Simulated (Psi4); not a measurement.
IK, triplet, at the geometry of the source list (a higher spin typed on purpose: for a closed-shell molecule this is an excited state) (core potentials on I).

Input for Psi4:
```
memory 2 GB

molecule {
0 3
  K    -1.05890000   -0.75220000   -0.90220000
  I     1.05890000    0.75220000    0.90220000
}

set basis def2-svpd
set reference uks

energy('b97m-v')
print_variables()
```

**Question.** What does this run give for the dipole moment, <S^2>, nuclear repulsion energy?

**Answer.** 
- dipole moment = 1.43 D
- <S^2> = 2.002
- nuclear repulsion energy = 79.4702 Eh

These values belong to the state on which the SCF converged, which isn't shown to be the lowest.
